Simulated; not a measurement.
The numbers below are computed, except where a source is named.
Problem. All-electron atom: the nobelium ion No43+ in [Kr] 4d10 4f12 5f1 (not the ground configuration). Level of theory: Dirac Kohn-Sham, PBEsol, spin-unpolarised, spherical densities, finite nucleus; open shells fill j = l - 1/2 first; Fermi nuclear charge, rms radius 5.9 fm (estimated from 0.836 A^(1/3) + 0.57 fm) (a radial shooting solver on a logarithmic mesh with Libxc functionals). Some entries of the table are withheld. Estimate them.

orbital  occ.  eigenvalue (eV)  r(max) (bohr)  <r^2> (bohr^2)
1s1/2       2        -151123.6       0.006639       0.0001930
2s1/2       2        -30742.73        0.04114        0.002788
2p1/2       2        -29865.51        0.02830        0.001865
2p3/2       4        -23375.41        0.03863        0.003016
3s1/2       2        -9200.432         0.1168         0.01807
3p1/2       2        -8788.251         0.1072         0.01600
3p3/2       4        -7243.914         0.1274         0.02192
3d3/2       4              (1)        0.09701         0.01619
3d5/2       6              (2)         0.1022         0.01773
4s1/2       2        -3586.292         0.2567         0.07963
4p1/2       2        -3392.353         0.2512         0.07784
4p3/2       4        -2948.267         0.2875          0.1004
4d3/2       4              (3)         0.2727         0.09536
4d5/2       6              (4)         0.2824          0.1017
4f5/2       6        -2169.257         0.2314         0.08643
4f7/2       6        -2145.487         0.2354         0.08907
5s1/2       0        -1842.361            (5)          0.2683
5p1/2       0        -1753.281         0.4955          0.2740
5p3/2       0        -1592.382         0.5507          0.3319
5d3/2       0              (6)         0.5571          0.3442
5d5/2       0              (7)         0.5713          0.3599
5f5/2       1        -1255.081         0.5702          0.3693
5f7/2       0        -1246.268         0.5759          0.3758
6f5/2       0        -834.5432         0.9850          0.9609
6f7/2       0        -829.8426         0.9919          0.9732

Solution. 
(1) 3d3/2 eigenvalue (eV): -6598.079
(2) 3d5/2 eigenvalue (eV): -6304.989
(3) 4d3/2 eigenvalue (eV): -2643.826
(4) 4d5/2 eigenvalue (eV): -2563.358
(5) 5s1/2 r(max) (bohr): 0.4921
(6) 5d3/2 eigenvalue (eV): -1453.824
(7) 5d5/2 eigenvalue (eV): -1423.884

The run behind this took 0.13 s (wall time) on one thread (processor not recorded).
